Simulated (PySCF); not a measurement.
The PySCF input:
```python
from pyscf import gto, scf, dft

mol = gto.M(
    atom='''
C     0.007376   -0.542581   -0.035516
O    -0.023996    0.767211    0.026174
H     1.056498   -0.912751    0.044622
H    -0.435222   -0.988122    0.886279
H    -0.473558   -0.981330   -0.927194
''',
    basis='aug-cc-pvdz',
    charge=0,
    spin=1,
    verbose=4,
)

mf = dft.UKS(mol)
mf.xc = 'tpss'
mf.kernel()
```

Question: What does this run give for the Mulliken (on the basis functions themselves) charges in atom order, total energy, HOMO energy?

Answer: 
| Quantity | Result |
|---|---|
| Mulliken (on the basis functions themselves) charges in atom order | C1 0.90, O2 -0.41, H3 -0.15, H4 -0.15, H5 -0.20 |
| total energy | -3131.6125 eV |
| HOMO energy | -6.11 eV |

These values belong to the state on which the SCF converged, which isn't shown to be the lowest. Mulliken charges are unreliable with diffuse functions such as those of aug-cc-pVDZ: the strongly positive carbon and negative hydrogens reflect how the basis functions share out the density, not the real polarity of the C–H bonds. The HOMO is the highest occupied level of either spin, here a beta one.
